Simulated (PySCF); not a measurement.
# Telling isomers of C4H5N3 apart by NMR

Level of theory: spin–spin couplings from B3LYP/pcJ-1 (spin–dipole term left out of most H,H and C,H couplings), PBE0/pcSseg-1 with gauge-including orbitals, GFN2-xTB geometry, in PySCF 2.14.0 with density-fitted response routines (fast rotation and ring inversion assumed for equivalent nuclei, one conformer, non-relativistic Hamiltonian, isolated molecule).

Referencing at the same level of theory: ¹H (31.72 ppm) and ¹³C (186.93 ppm) against TMS. Multiplet labels drop J under 1 Hz and among equivalent protons, and merge close values. Unscaled 3J(H,H) run several per cent high. Shifts are as computed. Against solution values, carbons near 30 ppm lie about +3 ppm off and those near 130 ppm about +5 ppm. Of 1211 compounds with measured shifts, 218 miss one by over three times the rms of a fit or turn the order of signals round; such compounds aren't used in these exercises. OH and NH positions are gas-phase values without hydrogen bonding to other molecules.

(1) Tabulate the signals of `Cc1ccnnn1`, `Cc1cnncn1`, `C=Nc1ncc[nH]1`, `C=Cc1ncn[nH]1` and their relative energies.

(2) What is the quickest way to tell Cc1ccnnn1 from C=Cc1ncn[nH]1?

(3) What is the quickest way to tell C=Nc1ncc[nH]1 from C=Cc1ncn[nH]1?

(4) What is the quickest way to tell Cc1ccnnn1 from C=Nc1ncc[nH]1?

Results:

(1) 
```json
{"SMILES": "Cc1ccnnn1", "carbon types": "1×C 2×CH 1×CH3", "δC": "162.6, 152.4, 122.9, 24.8", "δH": "9.12 (d, 1H), 7.20 (d, 1H), 2.93 (s, 3H)", "E rel. (kcal/mol)": "32.4"}
{"SMILES": "Cc1cnncn1", "carbon types": "1×C 2×CH 1×CH3", "δC": "163.6, 162.9, 157.8, 24.0", "δH": "9.85 (d, 1H), 9.67 (d, 1H), 2.70 (s, 3H)", "E rel. (kcal/mol)": "15.3"}
{"SMILES": "C=Nc1ncc[nH]1", "carbon types": "1×C 2×CH 1×CH2", "δC": "155.8, 154.2, 134.8, 119.1", "δH": "8.65 (d, 1H), 8.35 (br s, 1H), 7.29 (d, 1H), 7.25 (d, 1H), 6.96 (d, 1H)", "E rel. (kcal/mol)": "0.0"}
{"SMILES": "C=Cc1ncn[nH]1", "carbon types": "1×C 2×CH 1×CH2", "δC": "158.2, 156.2, 130.9, 127.5", "δH": "9.65 (br s, 1H), 7.96 (s, 1H), 7.23 (d, 1H), 6.60 (dd, 1H), 5.95 (d, 1H)", "E rel. (kcal/mol)": "4.4"}
```

Energies are electronic energies at PBE0/pcSseg-1 on these geometries, without zero-point or thermal terms, each for the one conformer computed, which needn't be the lowest.

(2) Both give the same number of carbon signals, but DEPT or the intensities differ. The first has a methyl carbon on an aromatic ring (CH3) at 24.8 ppm, the second a terminal =CH2 carbon at 130.9 ppm. Their most deshielded carbons lie at 162.6 and 158.2 ppm. In the proton spectra the most deshielded non-exchanging signals are 9.12 (d, J = 6.0 Hz, 1H) and 7.96 (s, 1H).

(3) Both give the same number of carbon signals, with the same numbers of each carbon type, so the positions decide. The first has a C=N carbon (CH2) at 155.8 ppm, the second a terminal =CH2 carbon at 130.9 ppm. Their most deshielded carbons lie at 155.8 and 158.2 ppm. In the proton spectra the most deshielded non-exchanging signals are 8.65 (d, J = 18.0 Hz, 1H) and 7.96 (s, 1H).

(4) Both give the same number of carbon signals, but DEPT or the intensities differ. The first has a methyl carbon on an aromatic ring (CH3) at 24.8 ppm, the second a C=N carbon (CH2) at 155.8 ppm. Their most deshielded carbons lie at 162.6 and 155.8 ppm. In the proton spectra the most deshielded non-exchanging signals are 9.12 (d, J = 6.0 Hz, 1H) and 8.65 (d, J = 18.0 Hz, 1H).

Wall-clock times with 12 atoms in the input: PBE0/pcSseg-1 NMR shielding (4 runs), 16 to 36 s each; B3LYP/pcJ-1 indirect spin-spin coupling (4 runs), 39 to 96 s each. They ran on one thread of Arm Neoverse V1 (where recorded). The times give a sense of scale, and aren't a controlled comparison. Some hosts were shared with other jobs, which can slow a run.
